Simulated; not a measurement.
Rn XXXI, 56 electrons, occupied as [Kr] 4d10 4f10.

Calculated with a radial shooting solver on a logarithmic mesh with Libxc functionals: scalar-relativistic Kohn-Sham, PBE, spin-polarised, spherical densities, finite nucleus; open shells are filled with parallel spins first (spin-orbit coupling, left out, can overturn this in heavy ions); Fermi nuclear charge, rms radius 5.6915 fm.

Energy parts (eV):
part                       energy
total                  -628943.02
kinetic                 722184.44
electron-nucleus      -1523283.64
Hartree                 182555.33
exchange-correlation    -10399.15

Orbitals (lengths in bohr, moments of r in powers of bohr; r(max) is where P^2 peaks; r(90%) holds 90 % of the orbital's charge):
| orbital | occ. | eigenvalue (eV) | r(max) | r(90%) | <r^2> |
|---|---|---|---|---|---|
| 1s up | 1 | -99522.49 | 0.009128 | 0.0277 | 0.0003153 |
| 1s down | 1 | -99522.50 | 0.009128 | 0.0277 | 0.0003153 |
| 2s up | 1 | -18909.60 | 0.05342 | 0.0985 | 0.004751 |
| 2s down | 1 | -18909.43 | 0.05342 | 0.0985 | 0.004751 |
| 2p up | 3 | -16188.27 | 0.04489 | 0.0947 | 0.004116 |
| 2p down | 3 | -16188.13 | 0.04489 | 0.0947 | 0.004116 |
| 3s up | 1 | -5350.044 | 0.1507 | 0.239 | 0.03037 |
| 3s down | 1 | -5345.308 | 0.1506 | 0.239 | 0.03034 |
| 3p up | 3 | -4579.294 | 0.1517 | 0.248 | 0.03180 |
| 3p down | 3 | -4574.386 | 0.1517 | 0.247 | 0.03176 |
| 3d up | 5 | -3841.564 | 0.1237 | 0.232 | 0.02634 |
| 3d down | 5 | -3837.799 | 0.1236 | 0.232 | 0.02629 |
| 4s up | 1 | -1948.424 | 0.3338 | 0.497 | 0.1372 |
| 4s down | 1 | -1941.353 | 0.3339 | 0.498 | 0.1374 |
| 4p up | 3 | -1688.145 | 0.3520 | 0.532 | 0.1549 |
| 4p down | 3 | -1681.487 | 0.3522 | 0.532 | 0.1552 |
| 4d up | 5 | -1405.470 | 0.3532 | 0.557 | 0.1646 |
| 4d down | 5 | -1398.891 | 0.3534 | 0.558 | 0.1651 |
| 4f up | 7 | -1104.477 | 0.3046 | 0.559 | 0.1553 |
| 4f down | 3 | -1097.079 | 0.3052 | 0.561 | 0.1562 |

The highest occupied level is 4f down at -1097.1 eV. Spin moment in Bohr magnetons: 4. The density falls to 0.001 e/bohr^3 at r = 1.17 bohr. The spin density at the nucleus is -45.47 e/bohr^3 (1s 0.14, 2s -8.91, 3s -86.59, 4s 49.90). The electron density at the nucleus is 4.088e+06 e/bohr^3 (large components only). For comparison, the ionisation energy in NIST's Atomic Spectra Database is 1110 eV (theoretical). In exact Kohn-Sham theory the highest level is minus the ionisation energy, but local and semilocal functionals leave it too shallow, through self-interaction and a potential that decays too fast; potentials with the right tail come closer.

Time and hardware: the calculation behind this needed 0.19 s (wall time) on one thread (processor not recorded).
